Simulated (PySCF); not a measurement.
**Two-component Hartree-Fock for Lr⁸⁵⁺ (lawrencium, charge +85)**

Start: [Ar]. Calculated with PySCF 2.14 in an uncontracted even-tempered set (17 s from 13 bohr⁻², ratio 2.6; 15 p from 17 bohr⁻², ratio 2.6; 5 d from 17 bohr⁻², ratio 2.8; 3 f from 250 bohr⁻², ratio 2.8): generalised Hartree-Fock with the X2C-1e Hamiltonian and a Gaussian nucleus; spin-orbit coupling (SO) screened by Boettger's factors.

```json
{"spinor shell": "1s1/2", "electrons": "2", "ε, screened SO (eV)": "-162020.9", "weight of nominal j (screened SO)": "1.000", "rms radius, screened SO (bohr)": "0.0127"}
{"spinor shell": "2s1/2", "electrons": "2", "ε, screened SO (eV)": "-38163.6", "weight of nominal j (screened SO)": "1.000", "rms radius, screened SO (bohr)": "0.0512"}
{"spinor shell": "2p1/2", "electrons": "2", "ε, screened SO (eV)": "-37250.4", "weight of nominal j (screened SO)": "1.000", "rms radius, screened SO (bohr)": "0.0423"}
{"spinor shell": "2p3/2", "electrons": "4", "ε, screened SO (eV)": "-30334.7", "weight of nominal j (screened SO)": "1.000", "rms radius, screened SO (bohr)": "0.0531"}
{"spinor shell": "3s1/2", "electrons": "2", "ε, screened SO (eV)": "-14953.6", "weight of nominal j (screened SO)": "1.000", "rms radius, screened SO (bohr)": "0.126"}
{"spinor shell": "3p1/2", "electrons": "2", "ε, screened SO (eV)": "-14580.8", "weight of nominal j (screened SO)": "1.000", "rms radius, screened SO (bohr)": "0.118"}
{"spinor shell": "3p3/2", "electrons": "4", "ε, screened SO (eV)": "-12720.0", "weight of nominal j (screened SO)": "1.000", "rms radius, screened SO (bohr)": "0.137"}
```

```tsv
quantity	screened SO
E (hartree)	-28043.50802
M_J	0
⟨J²⟩	0.000
⟨L²⟩	0.276
⟨S²⟩	0.276
```

Breit and QED terms are absent; they matter most for the inner s and p1/2 levels.

Densities and radii are taken from the X2C orbitals without a picture-change correction, which distorts them close to the nucleus.
